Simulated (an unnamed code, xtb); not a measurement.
One start relaxed at several levels (xtb for GFN2-xTB, else the unnamed code in def2-TZVP; the unnamed code runs restricted): S3Si2, start arrangement: square pyramid, atoms in the order S-Si-S-S-Si.

```xyz
5

S     -0.1748     0.9195    -1.2386
Si    -1.5398     0.0620     0.1879
S     -0.0141    -1.3200     0.8171
S      1.3509    -0.4625    -0.6094
Si     0.3778     0.8009     0.8430
```
Charge 0, spin multiplicity 1.

Bonds are judged by distance (1.2 times the sum of covalent radii, 1.32 for bridging hydrogen, 1.5 where pieces are held stiffly; atoms across a four-ring of two O, N, S or halogen bridges, and doubly bridged s-block atoms, are not joined). A Si–Si contact across an Si₂S₂ ring, flat or folded, is thus not counted, even when it is as short as a bond.

```csv
level,first stationary point,lowering from it (kcal/mol),final structure,point group,S–S bonds (Å),S–Si bonds (Å),lowest mode (cm⁻¹),"rough cost (core-s, shared machine)"
GFN2-xTB,minimum,0.0,"three-dimensional, 6 bonds (1 S with 2 neighbours, 2 S with 3 neighbours, 2 Si with 2 neighbours)",C2v,2.064,2.527,80,-
PBE-D3(BJ),minimum,0.0,(withheld),C2v,(withheld),(withheld),(withheld),80
```

Task: Estimate the withheld PBE-D3(BJ) entries.

Result: 
- PBE-D3(BJ), final structure: three-dimensional, 6 bonds (1 S with 2 neighbours, 2 S with 3 neighbours, 2 Si with 2 neighbours)
- PBE-D3(BJ), S–S bonds (Å): 2.116
- PBE-D3(BJ), S–Si bonds (Å): 2.377
- PBE-D3(BJ), lowest mode (cm⁻¹): 164

The multiplicity was held at 1; other spin states were not compared, and one may lie lower.
GFN2-xTB: Another start of this set ends 41.7 kcal/mol lower at this level (planar, 5 bonds (1 S with 1 neighbour, 2 S with 2 neighbours, 1 Si with 2 neighbours, 1 Si with 3 neighbours); C2v).
PBE-D3(BJ): Another start of this set ends 56.5 kcal/mol lower at this level (planar, 5 bonds (3 S with 2 neighbours, 2 Si with 2 neighbours); C2v).
